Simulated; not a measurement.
All-electron atom: As II in [Ar] 3d10 4s2 4p2 (the NIST ground configuration).

Calculated with a radial shooting solver on a logarithmic mesh with Libxc functionals: non-relativistic Kohn-Sham, OLYP, spin-polarised, spherical densities, point nucleus; open shells are filled with parallel spins first.

Energy parts (eV):
part                       energy
total                  -60848.888
kinetic                 60814.398
electron-nucleus      -145271.235
Hartree                 25879.698
exchange-correlation    -2271.748

Orbitals (lengths in bohr, moments of r in powers of bohr; <r^-3> diverges for s and p1/2):
orbital,occ.,eigenvalue (eV),<1/r>,<r^-3>
1s up,1,-11548.07,32.50,-
1s down,1,-11547.97,32.50,-
2s up,1,-1458.148,7.163,-
2s down,1,-1458.101,7.163,-
2p up,3,-1305.296,7.136,1041
2p down,3,-1305.200,7.136,1040
3s up,1,-194.0951,2.330,-
3s down,1,-194.0317,2.329,-
3p up,3,-142.4230,2.211,143.0
3p down,3,-142.3436,2.211,143.0
3d up,5,-51.8440,1.919,17.07
3d down,5,-51.6791,1.924,17.14
4s up,1,-23.4756,0.6849,-
4s down,1,-21.2063,0.6879,-
4p up,2,-13.9663,0.5639,9.671
4p down,0,-11.8847,0.5405,9.010

The highest occupied level is 4p up at -13.966 eV. Virial ratio -V/T = 2.00057. For comparison, the ionisation energy in NIST's Atomic Spectra Database is 18.589 eV (measured). In exact Kohn-Sham theory the highest level is minus the ionisation energy, but local and semilocal functionals leave it too shallow, through self-interaction and a potential that decays too fast; potentials with the right tail come closer. The density falls to 0.001 e/bohr^3 at r = 3.94 bohr.

Time and hardware: the calculation behind this needed 0.13 s of wall time on one thread (processor not recorded).
